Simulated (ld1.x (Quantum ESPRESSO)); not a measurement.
Ta: RRKJ pseudisation with Wu–Cohen, scalar-relativistic reference atom.

* Element: tantalum
* Generator: ld1.x (Quantum ESPRESSO) 7.5
* Type: norm-conserving RRKJ (Kleinman–Bylander form)
* Functional: Wu–Cohen
* Relativity: scalar-relativistic
* Frozen core: [Kr] 4d10 4f14 5s2
* Valence charge: 11
* Reference configuration: 5p6 5d3 6s2 6p0
* Partial waves: 6s (bound): rc 1.05 bohr; 5p (bound): rc 1.95 bohr; 5d (bound): rc 2.90 bohr
* Local potential: the d channel
* Core correction: Bessel-smoothed model core inside 0.70 bohr

All-electron outer shells of the reference configuration (Wu–Cohen, scalar-relativistic, ld1.x):

```csv
shell,level (eV),outermost node (bohr),outermost maximum (bohr)
5s,-73.01,0.54,0.98
5p,-39.39,0.58,1.13
4f,-24.70,–,0.44
6s,-5.48,1.32,2.78
5d,-3.62,0.65,1.58
6p,-1.35,1.59,3.85
```

Question: Is a potential produced?

Answer: No. ld1.x (Quantum ESPRESSO) 7.5 stopped with "compute_chi: n is too large": the Bessel-function wave could not be built (negative determinant in compute_phi), and the routine for χ then failed on it. The 6s radius of 1.05 bohr lies inside the outermost node of the all-electron wave at 1.32 bohr.

The calculation behind this lasted 0.15 s of wall time on one thread (processor not recorded).
